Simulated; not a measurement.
C$_{6}$H$_{14}$Te, charge -2, singlet, at the geometry of the source list (a state made from the parent by changing its charge) (core potentials on Te) (a gas-phase anion, which may not be bound at this level); the program with B3LYP/def2-SV(P).

The program was given this input:
Input:
```yaml
crystal:
  periodic: [false, false, false]
  atoms:
    - {symbol: C, position_ang: [2.04190000, 1.08340000, 0.36240000]}
    - {symbol: C, position_ang: [1.56720000, -0.35550000, 0.29590000]}
    - {symbol: C, position_ang: [2.73190000, -1.31130000, 0.11790000]}
    - {symbol: Te, position_ang: [0.10440000, -0.66100000, -1.32000000]}
    - {symbol: C, position_ang: [-1.60910000, -0.05630000, -0.07860000]}
    - {symbol: C, position_ang: [-1.93160000, 1.41670000, -0.24290000]}
    - {symbol: C, position_ang: [-2.81450000, -0.92030000, -0.39800000]}
    - {symbol: H, position_ang: [2.56890000, 1.35590000, -0.54930000]}
    - {symbol: H, position_ang: [2.72300000, 1.21510000, 1.20290000]}
    - {symbol: H, position_ang: [1.20730000, 1.76640000, 0.49690000]}
    - {symbol: H, position_ang: [1.03350000, -0.60130000, 1.21560000]}
    - {symbol: H, position_ang: [2.40110000, -2.34420000, 0.19510000]}
    - {symbol: H, position_ang: [3.48590000, -1.13510000, 0.88490000]}
    - {symbol: H, position_ang: [3.19960000, -1.17140000, -0.85430000]}
    - {symbol: H, position_ang: [-1.29010000, -0.24610000, 0.94740000]}
    - {symbol: H, position_ang: [-1.07310000, 2.03840000, 0.00230000]}
    - {symbol: H, position_ang: [-2.23110000, 1.63130000, -1.26640000]}
    - {symbol: H, position_ang: [-2.75180000, 1.69740000, 0.41820000]}
    - {symbol: H, position_ang: [-2.58130000, -1.97550000, -0.27660000]}
    - {symbol: H, position_ang: [-3.14280000, -0.75580000, -1.42220000]}
    - {symbol: H, position_ang: [-3.63950000, -0.67090000, 0.26900000]}
basis:
  gaussian:
    orbitals: def2-SV_P_.json
hamiltonian:
  xc: b3lyp
total_charge: -2
```
The basis file holds def2-SV(P) in the JSON format of the Basis Set Exchange.

What the program printed (banner, timings and long lists left out):

```
Functional definition: B3LYP
1657 factors; integrals over basis functions are off by at most 8.9e-4 eV
mean field evaluation 1: about -13726.2939 eV, gradient 4.9e1 eV
mean field evaluation 2: about -13723.3179 eV, gradient 5.9e1 eV
mean field evaluation 4: about -13732.4572 eV, gradient 4.7e0 eV
mean field evaluation 8: about -13732.9502 eV, gradient 1.0e0 eV
mean field evaluation 16: about -13732.9540 eV, gradient 2.6e-3 eV
mean field evaluation 32: about -13732.7266 eV, gradient 1.8e0 eV
mean field -13732.95403695 eV, -504.6767523272 hartree, gradient 2.5e-5 eV, S^2 0.000000; 3 other end points of the search recorded, 0 dependent functions left out
reference -13732.95439837 eV, -504.6767656092 hartree; 38, 38 occupied and 100, 100 virtual orbitals, 1657 factors
Total energy: -13732.95439837 eV, -504.6767656092 hartree
```
